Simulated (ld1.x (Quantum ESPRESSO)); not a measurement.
Scattering properties, TM potential for francium

```
Element                 : Fr (Z = 87)
Generator               : ld1.x (Quantum ESPRESSO) 7.5
Type                    : norm-conserving Troullier–Martins (Kleinman–Bylander form)
Functional              : LDA (PZ)
Relativity              : scalar-relativistic
Frozen core             : [Xe] 4f14 5d10
Valence charge          : 9
Reference configuration : 6s2 6p6 6d0 7s0 7p0 (charge +1)
Partial waves           : 6s (bound): rc 2.05 bohr; 6p (bound): rc 3.75 bohr; 5f channel at 0.35 Ry: rc 4.60 bohr; 6d (bound, empty): rc 4.20 bohr
Local potential         : the d channel
Core correction         : a·sin(br)/r model core, default radius (core density twice the valence density)
```

The phase is arctan(r·u′/u) with u = r·R(r), unwrapped; energies in Ry, scanned from -5 to 5 Ry. A pole is an energy at which the radial function vanishes at the test radius. The pseudo phase is shifted by a multiple of π to meet the all-electron one at the reference energy, and phase errors are pseudo minus all-electron; the curves can meet again beyond the range given. Levels narrower than the energy grid can be missing from the lists of poles. Where the grid stepped over a known ghost or core level, its pole and its step of π were put in at the level’s energy.

```csv
channel,radius (bohr),reference energy (Ry),"poles, all-electron","poles, pseudo",unbroken range about the reference energy with phases within 0.05 rad,phase error 1 Ry above the reference energy (rad)
s,5.03,-2.50,"0.00, 2.48","-0.12, 1.33, 3.61",below -0.7,-0.000
p,5.03,-1.29,"-1.28, 0.63, 3.34","-1.28, 0.57, 2.99",below -0.3,-0.041
d,5.03,-0.30,"-4.64, -0.09, 1.76, 4.73","-0.09, 1.70, 4.38",-4.6 to 0.6,-0.120
f,5.03,0.35,"0.23, 1.38, 3.62","0.20, 0.80, 2.89",0.2 to 0.4,-0.343
```

Phases in the d channel:

| E (Ry) | all-electron | pseudo |
| --- | --- | --- |
| -5.00 | 4.621 | 1.479 |
| -4.74 | 4.618 | 1.476 |
| -4.48 | 1.473 | 1.473 |
| -4.22 | 1.470 | 1.470 |
| -3.96 | 1.467 | 1.467 |
| -3.70 | 1.463 | 1.463 |
| -3.44 | 1.458 | 1.458 |
| -3.18 | 1.453 | 1.453 |
| -2.92 | 1.448 | 1.448 |
| -2.66 | 1.441 | 1.441 |
| -2.40 | 1.433 | 1.433 |
| -2.14 | 1.423 | 1.423 |
| -1.88 | 1.411 | 1.411 |
| -1.62 | 1.395 | 1.395 |
| -1.36 | 1.373 | 1.373 |
| -1.10 | 1.340 | 1.340 |
| -0.84 | 1.278 | 1.278 |
| -0.58 | 1.101 | 1.100 |
| -0.32 | -0.790 | -0.790 |
| -0.06 | -1.594 | -1.595 |
| 0.20 | -1.770 | -1.772 |
| 0.46 | -2.021 | -2.035 |
| 0.72 | -3.271 | -3.395 |
| 0.98 | -4.368 | -4.397 |
| 1.24 | -4.573 | -4.588 |
| 1.50 | -4.658 | -4.670 |
| 1.76 | -4.712 | -4.725 |
| 2.02 | -4.756 | -4.773 |
| 2.28 | -4.804 | -4.832 |
| 2.54 | -4.872 | -4.938 |
| 2.80 | -5.018 | -5.320 |
| 3.06 | -5.764 | -7.212 |
| 3.32 | -7.401 | -7.636 |
| 3.58 | -7.661 | -7.742 |
| 3.84 | -7.746 | -7.793 |
| 4.10 | -7.791 | -7.826 |
| 4.36 | -7.822 | -7.852 |
| 4.62 | -7.845 | -7.876 |
| 4.88 | -7.866 | -7.901 |

Run time: the run behind this took 4.1 s on one thread (processor not recorded).
